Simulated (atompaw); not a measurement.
## Scattering properties, PAW (atompaw) potential for neptunium (Np)

atompaw 4.2.0.5 input, output lines left out:

```
Np 93
GGA-PBE scalarrelativistic loggrid 2001 logderivrange -6 5 276
7 7 6 5 0 0
7 0 1
7 1 1
6 2 1
5 3 4
0 0 0
c
c
c
c
c
v
v
c
c
c
c
v
v
c
c
c
v
c
v
3
3.00 2.35 2.00 2.50
n
n
y
3
n
y
0.5
n
custom polynom2 7 10 vanderbiltortho sinc
4 0 ultrasoft
2.10
1.95
2.80
3.00
3.00
3.00
1.45
1.45
```

The phase is arctan(r·u′/u) with u = r·R(r), unwrapped; energies in Ry, scanned from -6 to 5 Ry. A pole is an energy at which the radial function vanishes at the test radius. The pseudo phase is shifted by a multiple of π to meet the all-electron one at the reference energy, and phase errors are pseudo minus all-electron; the curves can meet again beyond the range given. Levels narrower than the energy grid can be missing from the lists of poles.

Task: For each channel, where are the poles, and over which energies does the pseudopotential scatter like the atom?

Result:

```tsv
channel	radius (bohr)	reference energy (Ry)	poles, all-electron	poles, pseudo	unbroken range about the reference energy with phases within 0.05 rad	phase error 1 Ry above the reference energy (rad)
s	3.02	-0.38	-3.73, 2.24	-3.73, 1.84, 2.34	below 1.8	-0.001
p	3.02	-0.13	-1.66, 4.03	-1.66, 1.84, 4.66	below 0.6	-0.153
d	3.02	-0.25	0.72	0.71	below 4.7	-0.002
f	3.02	-0.42	-0.32, 3.75	-0.32, 3.80	the whole range	+0.000
```

Phases in the s channel:

```tsv
E (Ry)	all-electron	pseudo
-6.00	1.418	1.418
-5.52	1.409	1.409
-5.04	1.396	1.396
-4.56	1.377	1.377
-4.08	1.320	1.320
-3.60	-1.689	-1.689
-3.12	-1.762	-1.762
-2.64	-1.798	-1.798
-2.16	-1.838	-1.838
-1.68	-1.897	-1.897
-1.20	-1.999	-2.000
-0.72	-2.228	-2.228
-0.24	-2.946	-2.946
0.24	-4.041	-4.041
0.72	-4.426	-4.428
1.20	-4.574	-4.576
1.68	-4.653	-4.663
2.16	-4.705	-7.834
2.64	-4.747	-7.882
3.12	-4.784	-7.920
3.60	-4.824	-7.959
4.08	-4.873	-8.005
4.56	-4.945	-8.071
```

The atompaw run behind this took 14 s (wall time) on one thread (processor not recorded).
